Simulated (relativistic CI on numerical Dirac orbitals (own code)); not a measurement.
**Sensitivity of the levels of Pa VIII to α and to the nuclear radius**

Calculated at this level of theory: Dirac-Coulomb-Breit CI, orbitals from a KLI potential per configuration, derivatives by finite differences, unscaled Slater integrals, QED left out (own radial code, finite nucleus).

CI space (outside the closed core [Xe] 4f14 5d10): 6s2.6p4, 6s.6p5, 6s2.6p3.5f, 6s2.6p3.6d, 6p6, 6s2.6p3.6f. Double excitations out of closed p, d and f shells are left out; levels of such configurations are missing from the list, as are those of other unlisted configurations, and high levels can miss mixing partners.

With x = (α/α₀)² − 1 an excitation energy changes as ω = ω₀ + qx; K = 2q/ω₀ is the relative enhancement. Terms are leading LS components, so labels can repeat. The field-shift factor is F = δν/δ⟨r²⟩ for the transition from the lowest level.

Lowest level 6s2.6p4 3P_2.

| Level | ω₀ (cm⁻¹) | q (cm⁻¹) | K | F (GHz/fm²) |
| --- | --- | --- | --- | --- |
| 6s2.6p4 1S_0 | 18292.6 | 3422 | 0.374 | -7.22 |
| 6s2.6p4 3P_1 | 82400.1 | 123300 | 2.99 | -59 |
| 6s2.6p4 1D_2 | 89021.2 | 113200 | 2.54 | -53.5 |
| 6s2.6p3.5f 3G_3 | 102438.6 | 52340 | 1.02 | -21.9 |
| 6s2.6p3.5f 5F_4 | 107424.3 | 56750 | 1.06 | -22.4 |
| 6s2.6p3.5f 5F_2 | 111414.6 | 66860 | 1.2 | -28.9 |
| 6s2.6p3.5f 5F_1 | 112464.6 | 59950 | 1.07 | -25.4 |
| 6s2.6p3.5f 3G_5 | 114872.2 | 60750 | 1.06 | -21.5 |
| 6s2.6p3.5f 3D_3 | 115406.7 | 60130 | 1.04 | -21.3 |
| 6s2.6p3.5f 3F_4 | 124515.8 | 56900 | 0.914 | -20.8 |
| 6s2.6p3.5f 3F_2 | 131058.2 | 62710 | 0.957 | -22 |
| 6s2.6p3.5f 3G_3 | 177945.7 | 172000 | 1.93 | -79.1 |
| 6s2.6p3.5f 3F_2 | 178823.7 | 170000 | 1.9 | -78.3 |

At this charge configurations can still be misplaced by up to about 7 % of their energy. Levels and lines within the n = 5 or 6 shells can be off by up to 10 % or somewhat more, and those that change n by about 2 %, since core polarisation is missing. Levels that differ in their count of f electrons can be misplaced by several ten thousand cm⁻¹, since the correlation energy of f electrons is missing or only estimated; rates across such gaps can be off by orders of magnitude.
